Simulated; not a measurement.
Reactions of C₂H₅FOSi (`FC1OC1[SiH3]`).

Gas-phase electronic energies from the program, PBE0-D4/def2-TZVP geometries. CCSD(T)/CBS adds triple-zeta CCSD(T) − MP2 to the extrapolated MP2 energy (def2 sets, frozen cores). This one scheme is used for every species. DFT in def2-TZVPP. Each species was taken in one conformer, which may not be the lowest.

```
                                                                 reaction  r2SCAN-D4 (kJ/mol)  B2PLYP (kJ/mol)
    `F[C@H]1O[C@H]1[SiH3]` + `N1[SiH2]P1` → `[SiH3]N1[SiH2]P1` + `FC1CO1`                 -79              -84
                `F[C@H]1O[C@H]1[SiH3]` + HCl → `F[C@H]1O[C@@H]1Cl` + SiH₄                  40               41
                              `F[C@H]1O[C@H]1[SiH3]` → `C[C@H]1O[Si@H]1F`                -298             -303
                  `F[C@H]1O[C@H]1[SiH3]` + `NCN` → `NCN[SiH3]` + `FC1CO1`                 -53              -56
`F[C@H]1O[C@H]1[SiH3]` + `N=C(O)[SiH3]` → `N=C([SiH3])O[SiH3]` + `FC1CO1`                 -89              -94
                             `F[C@H]1O[C@H]1[SiH3]` → `FC1CO1` + `[SiH2]`                 246              221
                                  `F[C@H]1O[C@H]1[SiH3]` → `FC1CO[SiH2]1`                -122             -130
```

Problem. Give the CCSD(T)/CBS values in the same order. (Best estimate.)

Solution. The calculation gave: -83, 48, -309, -54, -92, 226, -134 kJ/mol.

Largest T1 diagnostic: 0.015, for `N1[SiH2]P1`.

Wall times of runs on species here (2 to 12 atoms): PBE0-D4/def2-TZVPP single point (14 runs), 0.2 to 4.5 s each; r2SCAN-D4/def2-TZVPP single point (14 runs), 0.55 to 7 s each; CCSD(T)/def2-TZVPP single point (14 runs), 0.25 s to 3.6 min each; PBE0-D4/def2-TZVP vibrational analysis (10 runs), 0.9 s to 3.1 min each. They ran on 2 to 4 threads of various Arm Neoverse and Intel Xeon processors (where recorded). Some hosts were shared, and the program was a development build.
